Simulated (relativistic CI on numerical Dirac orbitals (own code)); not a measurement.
Radial Dirac CI calculation of Au2+.

Command:

```sh
python run_levels.py task.json out
```

Input:

```
atom Au  Z=79  charge=2  electrons=77
nucleus A=197  rms_radius_fm=5.4371
hamiltonian dirac-coulomb  breit=on  qed=on  c_scale=1
orbitals kli  potential=per-configuration
slater_scale 1
correlation none
mixing on
grid step=0.0125 r_max=86.5
scf mixing=2.5 start=green max_iterations=52 tolerance=2e-08 node_fill=0.05
configurations
  [Xe] 4f14 5d9
  [Xe] 4f14 5d8 6s
  [Xe] 4f14 5d7 6s2
  [Xe] 4f14 5d8 6p
  [Xe] 4f14 5d8 5f
end
```

Output:

```
SCF 1: [Xe] 4f14 5d9
 iter      energy (Ha)   residual   last orbital (Ha)
    1    -18987.804106   3.58e+00     -3.46821
    2    -17288.026134   2.39e+01     -0.22574
    3    -18873.026534   4.59e+00     -4.23279
    4    -19028.018070   1.75e+00     -2.51243
    5    -19033.086628   1.03e+00     -2.44279
    6    -19034.068188   6.34e-01     -2.14174
    7    -19034.271189   4.61e-01     -1.98513
    8    -19034.400371   3.41e-01     -1.58464
    9    -19034.520348   2.46e-02     -1.19334
   10    -19034.499183   5.90e-02     -1.26380
   11    -19034.518027   3.78e-02     -1.18099
   12    -19034.524957   3.41e-03     -1.20108
   13    -19034.524653   9.43e-04     -1.19610
   14    -19034.524728   2.39e-04     -1.19658
   15    -19034.524735   2.04e-04     -1.19667
   16    -19034.524754   2.23e-05     -1.19685
   17    -19034.524753   3.85e-06     -1.19685
   18    -19034.524754   3.46e-06     -1.19685
   19    -19034.524753   3.28e-07     -1.19685
   20    -19034.524753   2.52e-07     -1.19685
   21    -19034.524753   2.68e-07     -1.19685
   22    -19034.524753   1.61e-07     -1.19685
   23    -19034.524753   1.27e-08     -1.19685
SCF 2: [Xe] 4f14 5d8 6s
 iter      energy (Ha)   residual   last orbital (Ha)
    1    -18989.575554   3.54e+00     -1.90136
    2    -17269.732702   2.37e+01     -0.19601
    3    -18879.507813   4.53e+00     -3.55771
    4    -19028.083144   1.73e+00     -1.83679
    5    -19032.944994   1.03e+00     -1.82924
      ... 84 steps not shown
SCF 5: [Xe] 4f14 5d8 5f
 iter      energy (Ha)   residual   last orbital (Ha)
   21    -19033.635180   1.43e-03     -0.28896
   22    -19033.635830   6.42e-04     -0.28928
   23    -19033.635536   7.29e-04     -0.28927
   24    -19033.635682   1.67e-04     -0.28925
   25    -19033.635668   3.04e-05     -0.28925
   26    -19033.635659   5.60e-05     -0.28926
   27    -19033.635665   1.51e-06     -0.28925
   28    -19033.635665   3.85e-07     -0.28925
   29    -19033.635665   2.52e-07     -0.28925
   30    -19033.635665   4.47e-07     -0.28925
   31    -19033.635665   1.09e-07     -0.28925
   32    -19033.635665   1.88e-08     -0.28925
orbital energies (Ha): 4d5/2 -12.7477  4f5/2 -4.1009  4f7/2 -3.9615  5s -4.9634  5p1/2 -3.6325  5p3/2 -3.0334  5d3/2 -1.2587  5d5/2 -1.1969
configuration averages (Ha): Dirac-Coulomb, Breit, QED
  5d9                         -19034.524753   21.652954   14.830286
  5d8 6s                      -19034.326938   21.653944   14.831836
  5d7 6s2                     -19034.048388   21.654972   14.833520
  5d8 6p                      -19034.033965   21.653875   14.830608
  5d8 5f                      -19033.635665   21.653078   14.830513
levels: no., configuration, term, J, E (cm-1), weight
   1 5d9                    2D   5/2              0.0  0.97
   2 5d9                    2D   3/2          11825.4  0.96
   3 5d8 6s                 4F   9/2          28599.2  0.97
   4 5d8 6s                 4F   7/2          34687.9  0.79
   5 5d8 6s                 4F   5/2          39758.0  0.55
   6 5d8 6s                 4F   3/2          41211.1  0.53
   7 5d8 6s                 4P   5/2          44163.0  0.39
   8 5d8 6s                 2F   7/2          46507.6  0.75
   9 5d8 6s                 4P   3/2          50878.8  0.57
  10 5d8 6s                 4P   1/2          52070.3  0.90
  11 5d8 6s                 2F   5/2          53610.7  0.49
  12 5d8 6s                 4P   3/2          56119.7  0.39
  13 5d8 6s                 2G   9/2          60074.4  0.95
  14 5d8 6s                 2G   7/2          60941.8  0.92
lowest total energy -18998.071577 Ha
end: converged
```

Against the reference input this run has: SCF mixing 2.5. The reference run ends at -18998.071577 Ha with Breit and QED terms. The iteration limit was 52 against 150. The change (SCF mixing 2.5) leaves the energy and the levels as they were.

With so few configurations and no correlation, terms lie too far apart (by 10 to 50 % or more near neutrality), their order can be wrong, and levels of other configurations are missing. Terms and fine structure of an open d or f shell near neutrality can be off by tens of per cent either way.
